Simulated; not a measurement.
Computed with an electronic-structure code on PBE0-D4/def2-TZVP structures; ΔE is electronic, products minus reactants. CBS: MP2 limit from def2 TZ/QZ plus the TZ coupled-cluster correction, frozen cores. This one scheme is used for every species. DFT in def2-TZVPP. B3LYP here is the variant with VWN-RPA as its local correlation; programs differ in this. HSE06 is defined as in plane-wave codes. Scalar relativity is left out up to krypton. One conformer a species, not always the lowest.

Reaction (hydrogenolysis of a Zn–F bond): `[F][Zn][N]([SiH3])[SiH3]` + H₂ → `[SiH3][N]([SiH3])[ZnH]` + H–F

`[F][Zn][N]([SiH3])[SiH3]`:

Cartesian coordinates in Å:
```
F -2.703 -2.171 -1.526
Zn -1.461 -1.174 -0.825
N -0.168 -0.135 -0.095
Si 0.850 -0.826 1.118
Si -0.017 1.495 -0.648
H 2.281 -0.815 0.708
H 0.742 -0.094 2.410
H 0.427 -2.239 1.335
H -1.057 1.734 -1.689
H 1.322 1.752 -1.245
H -0.216 2.472 0.457
```

H₂:

Z-matrix (Å, degrees):
```
H
H 1 0.746
```

`[SiH3][N]([SiH3])[ZnH]`:

```xyz
11

Si    0.050   -0.585    1.511
N    -0.209   -0.056   -0.105
Si    0.933    0.851   -1.017
Zn   -1.808   -0.487   -0.909
H    -1.145   -1.366    1.948
H     1.249   -1.462    1.633
H     0.230    0.551    2.460
H     0.366    1.092   -2.376
H     1.232    2.175   -0.400
H     2.229    0.131   -1.175
H    -3.126   -0.843   -1.572
```

H–F:

Cartesian coordinates in Å:
```
F -0.155 -0.222 0.372
H 0.155 0.222 -0.372
```

Is it downhill or uphill in electronic energy at CCSD(T)/CBS, and by how much? (Best estimate.)

Computed: Uphill: ΔE = +44.0 kJ/mol.

What do these levels give: r2SCAN-D4, B3LYP-D4, B2PLYP, HSE06, HF/def2-TZVPP, SCS-MP2/def2-QZVPP? (Best estimate.)

The program gave: r2SCAN-D4 42.9, B3LYP-D4 39.6, B2PLYP 42.5, HSE06 32.0, HF/def2-TZVPP 40.3, SCS-MP2/def2-QZVPP 48.5 kJ/mol.

What do rigid-rotor, harmonic-oscillator terms from PBE0-D4/def2-TZVP frequencies (298.15 K, 1 bar) make of the CCSD(T)/CBS value? (Estimate.)

The calculation gave: ΔZPE = +10.0 kJ/mol, ΔH = +51.3 kJ/mol, ΔS = 13 J/(mol·K), ΔG = +47.3 kJ/mol.

Largest T1 diagnostic among the species: 0.016.

Leaving LDA and LC-ωPBE aside and taking each functional with its dispersion term where it has one, the values, not all of them listed here, spread over 12.8 kJ/mol, from PBE0-D4 to BLYP-D4. LDA lies −10.6 kJ/mol from PBE without D4. From BLYP to BHLYP (50 % exact exchange), in def2-TZVPP and without D4, ΔE moves by −6.6 kJ/mol.

Wall-clock times of runs on species here (2 to 11 atoms): CCSD(T)/def2-TZVPP single point (2 runs), 0.1 to 0.25 s each on 2 threads; BLYP-D4/def2-TZVPP single point (4 runs), 0.1 to 3 s each on 2 to 4 threads; PBE0-D4/def2-TZVPP single point (4 runs), 0.05 to 4.3 s each on 2 to 4 threads; B3LYP-D4/def2-TZVPP single point (4 runs), 0.1 to 6.5 s each on 2 to 4 threads; LC-wPBE/def2-TZVPP single point (2 runs), 2.5 to 3.4 s each on 4 threads; PBE0-D4/def2-TZVP vibrational analysis (4 runs), 0.15 s to 2.8 min each on 2 to 4 threads. They ran on Arm Neoverse V2 or Intel Xeon 6975P-C (where recorded). Some hosts were shared, so the times are rough. The program was a development build.
